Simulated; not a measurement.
Reactions of CH$_{6}$BNS (`BNCS`).

Computed with an electronic-structure code on PBE0-D4/def2-TZVP structures; ΔE is electronic, products minus reactants. CBS: MP2 limit from def2 TZ/QZ plus the TZ coupled-cluster correction, frozen cores. This one scheme is used for every species. DFT in def2-TZVPP. For Ge outer-core shells are correlated without core-valence functions, which leaves a few kJ/mol of doubt a bond. Scalar relativity is left out up to krypton. One conformer a species, not always the lowest.

```csv
reaction,B2PLYP (kcal/mol),CCSD/CBS(def2) (kcal/mol),PBE-D4 (kcal/mol),PBE0-D4 (kcal/mol)
`BNCS` + `[SiH3]N[SiH3]` → `BN([SiH3])[SiH3]` + `NCS`,8.9,7.6,8.7,8.4
`BNCS` + `[SiH3]C1CO1` → `BC1CO1` + `[SiH3]NCS`,20.8,20.0,22.0,21.1
`BNCS` + `OC(F)Cl` → `BOC(F)Cl` + `NCS`,8.3,7.4,10.4,9.6
`BNCS` + `CN[SiH2]N` → `BN[SiH2]NC` + `NCS`,4.5,3.9,4.8,4.5
`BNCS` + `O[SiH2][GeH3]` → `BO[SiH2][GeH3]` + `NCS`,4.6,3.8,6.0,5.3
`BNCS` + `O[SiH2]O` → `O[SiH2]OCS` + `BN`,3.1,3.7,2.1,2.5
`BNCS` + `C=C=CN` → `BNC=C=C` + `NCS`,1.3,0.7,1.7,1.5
`BNCS` + H₂ → `BNC` + H₂S,-17.2,-17.5,-14.5,-15.9
`BNCS` + `CN[SiH2]N` → `BN(C)[SiH2]N` + `NCS`,4.5,3.9,4.1,4.1
```

**Question.** Give the CCSD(T)/CBS values in the same order. (Best estimate.)

**Answer.** Computed: 7.5, 20.5, 7.9, 4.0, 4.2, 3.4, 0.8, -16.1, 3.5 kcal/mol.

Largest T1 diagnostic: 0.014, for `BNC=C=C`.

Wall times of runs on species here (2 to 14 atoms): PBE-D4/def2-TZVPP single point (22 runs), 0.1 to 4.6 s each; PBE0-D4/def2-TZVP vibrational analysis (17 runs), 0.15 s to 3.5 min each. They ran on 2 to 4 threads of various AMD EPYC, Arm Neoverse and Intel Xeon processors (where recorded). Some hosts were shared, so the times are rough. The program was a development build.
